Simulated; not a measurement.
Values are calculated unless marked as measured or tabulated.
The indium ion In+, configuration [Kr] 4d10 5s2. Code: a radial shooting solver on a logarithmic mesh with Libxc functionals. Model: scalar-relativistic Kohn-Sham, PBE, spin-polarised, spherical densities, point nucleus.

Local quantities along the radius. ELF = 1/(1 + alpha^2) is the electron localisation function; alpha = (tau - tau_W)/tau_unif compares the Pauli kinetic energy density with that of the uniform gas (summed over spins). tau is taken from the large components.

```
   r/bohr * ELF (the largest magnitude, 0.999, reaches the edge; | marks zero)
 0.001812 |                                                      *
 0.002093 |                                                      *
 0.002417 |                                                      *
 0.002791 |                                                      *
 0.003198 |                                                      *
 0.003693 |                                                      *
 0.004265 |                                                      *
 0.004926 |                                                      *
 0.005689 |                                                      *
  0.00657 |                                                      *
 0.007527 |                                                      *
 0.008693 |                                                      *
  0.01004 |                                                      *
  0.01159 |                                                      *
  0.01339 |                                                     *
  0.01534 |                                                     *
  0.01772 |                                                    *
  0.02046 |                                                  *
  0.02363 |                                              *
  0.02729 |                                       *
  0.03127 |                              *
  0.03611 |                      *
   0.0417 |                 *
  0.04816 |                 *
  0.05562 |                     *
  0.06372 |                            *
  0.07359 |                                    *
  0.08499 |                                        *
  0.09815 |                                         *
   0.1134 |                                     *
   0.1309 |                             *
     0.15 |                    *
   0.1732 |                *
      0.2 |                    *
    0.231 |                              *
   0.2668 |                                      *
   0.3057 |                                         *
    0.353 |                                        *
   0.4077 |                                *
   0.4708 |                *
   0.5438 |         *
    0.623 |               *
   0.7195 |                               *
   0.8309 |                                        *
   0.9596 |                                         *
    1.108 |                                     *
     1.27 |                               *
    1.466 |                       *
    1.693 |                 *
    1.956 |              *
    2.259 |               *
    2.609 |                   *
    2.989 |                        *
    3.451 |                             *
    3.986 |                                 *
    4.603 |                                  *
    5.316 |                                 *
    6.091 |                            *
    7.034 |                    *
    8.124 |          *
```

On this mesh the ELF has minima near r = 0.048, 0.17, 0.54, 2.0 bohr, which separate the shells, and maxima near 0.098 (0.76), 0.31 (0.77), 0.96 (0.76), 4.6 (0.64).

Self-consistent cycle (total energy in hartree, residual of the potential): 1: -5879.227041, 5e+00; 2: -5880.964376, 2e+00; 3: -5881.413740, 5e-01; 4: -5881.431859, 2e-01; 5: -5881.438831, 3e-02; 6: -5881.438920, 4e-03; 7: -5881.438919, 4e-04; 8: -5881.438905, 7e-04; 9: -5881.438906, 9e-05; 10: -5881.438906, 4e-05; 11: -5881.438906, 8e-07; 12: -5881.438906, 7e-09.

The run behind this took 0.28 s of wall time on one thread (processor not recorded).
